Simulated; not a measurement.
Sn IV, configuration [Kr] 4d10 5s1.

Method: scalar-relativistic Kohn-Sham, MS2 meta-GGA, spin-polarised, spherical densities, finite nucleus; open shells are filled with parallel spins first (spin-orbit coupling, left out, can overturn this in heavy ions); meta-GGA in the generalised Kohn-Sham scheme; Fermi nuclear charge, rms radius 4.6519 fm; computed with a radial shooting solver on a logarithmic mesh with Libxc functionals.

Energy parts (Ry):
total: -12350.12936
kinetic: 12894.63622
electron-nucleus: -29763.20993
Hartree: 4846.05033
exchange-correlation: -327.60598

Orbitals (lengths in bohr, moments of r in powers of bohr; r(90%) holds 90 % of the orbital's charge):
orbital,occ.,eigenvalue (Ry),r(90%),<r>
1s up,1,-2136.916,0.0522,0.02904
1s down,1,-2136.913,0.0522,0.02904
2s up,1,-324.9459,0.194,0.1254
2s down,1,-324.9430,0.194,0.1254
2p up,3,-291.5621,0.178,0.1096
2p down,3,-291.5593,0.178,0.1096
3s up,1,-64.82165,0.497,0.3384
3s down,1,-64.81896,0.497,0.3384
3p up,3,-53.83131,0.506,0.3373
3p down,3,-53.82828,0.506,0.3373
3d up,5,-37.04719,0.496,0.3147
3d down,5,-37.04420,0.496,0.3147
4s down,1,-12.20457,1.18,0.8198
4s up,1,-12.20030,1.18,0.8194
4p down,3,-8.88005,1.30,0.8846
4p up,3,-8.87830,1.30,0.8852
4d up,5,-4.06938,1.68,1.083
4d down,5,-4.04906,1.66,1.075
5s up,1,-2.66428,3.06,2.130
5s down,0,-2.54770,3.06,2.130

The highest occupied level is 5s up at -36.249 eV. Spin moment in Bohr magnetons: 1. For comparison, the ionisation energy in NIST's Atomic Spectra Database is 40.74 eV (measured). In exact Kohn-Sham theory the highest level is minus the ionisation energy, but local and semilocal functionals leave it too shallow, through self-interaction and a potential that decays too fast; potentials with the right tail come closer. The spin density at the nucleus is 50.73 e/bohr^3 (1s 0.27, 2s 0.25, 3s 0.15, 4s 0.88, 5s 49.19).

Cost: the calculation behind this took 0.16 s of wall time on one thread (processor not recorded).
